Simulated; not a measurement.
Values are calculated unless marked as measured or tabulated.
Kinetic energies: the exact non-interacting value of the Kohn-Sham orbitals and orbital-free approximations, in hartree. Species: Bi [Hg] 6p3; Bh [Rn] 5f14 6d5 7s2; Ge2+ [Ar] 3d10 4s2. Level of theory: non-relativistic Kohn-Sham, r2SCAN, spin-polarised, spherical densities, point nucleus; meta-GGA in the generalised Kohn-Sham scheme (a radial shooting solver on a logarithmic mesh with Libxc functionals). Every spin shell is full or empty, so the densities are truly spherical. Functionals are evaluated on that one density, not self-consistently.

| functional | Bi | Bh | Ge2+ |
|---|---|---|---|
| exact | 20095.4 | 36733.7 | 2074.77 |
| Thomas-Fermi | 19182 | 35197 | 1947.0 |
| TF + vW/9 | 19963 | 36507 | 2058.4 |
| TF + vW/5 | 20587 | 37555 | 2147.6 |
| LC94 | 20103 | 36752 | 2074.2 |
| revAPBEK | 20135 | 36800 | 2080.8 |
| Pearson | 19932 | 36461 | 2050.2 |
| LKT | 23253 | 41982 | 2548.9 |
| PG1 | 22556 | 40814 | 2450.1 |
| DePristo-Kress | 20059 | 36665 | 2072.3 |
| Ernzerhof | 20004 | 36572 | 2066.1 |

Cost: 3 timed runs behind this took 0.13 to 0.33 s of wall time each, on one thread (processor not recorded).
